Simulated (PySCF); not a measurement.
## U⁶⁸⁺: ionisation energy

U⁶⁸⁺ [Ar] 3d6 (5D) → U⁶⁹⁺ [Ar] 3d5 (6S), as a difference of total energies. Computed with PySCF 2.14 in an even-tempered Gaussian basis (17 s from 21 bohr⁻², ratio 2.5; 13 p from 28 bohr⁻², ratio 2.5; 7 d from 28 bohr⁻², ratio 2.5; 4 f from 100 bohr⁻², ratio 2.7; 3 g from 160 bohr⁻², ratio 2.7), with the spin-free X2C one-electron Hamiltonian (Gaussian nucleus). Correlated levels: outer shells: [Ne] frozen; virtual orbitals above 40 to 60 times the deepest correlated orbital energy dropped. The calculations carry no spin-orbit coupling.

| method | ionisation energy (eV) |
| --- | --- |
| UHF | 8148.1 |
| LDA | 8149.1 |
| PBE | 8151.4 |
| PBE0 | 8151.1 |
| r2SCAN | 8151.9 |
| BP86 | 8152.7 |
| MP2 (outer shells) | 8149.4 |

Problem. Estimate what BLYP gives.

Solution. 8152.0 eV, closest to r2SCAN among the rows shown.

Problem. Estimate what SCS-MP2 (outer shells) gives.

Solution. 8149.6 eV, closest to MP2 (outer shells) among the rows shown.

Spin-orbit coupling is strong in these open shells (close to jj coupling). The scalar numbers leave it out and a first-order estimate fails, so it can dominate the gap to the real levels.

Breit and QED terms and the two-electron picture change are absent.

For comparison: 8090 ± 50 eV (theoretical estimate listed by NIST; NIST Atomic Spectra Database, ionization energies).
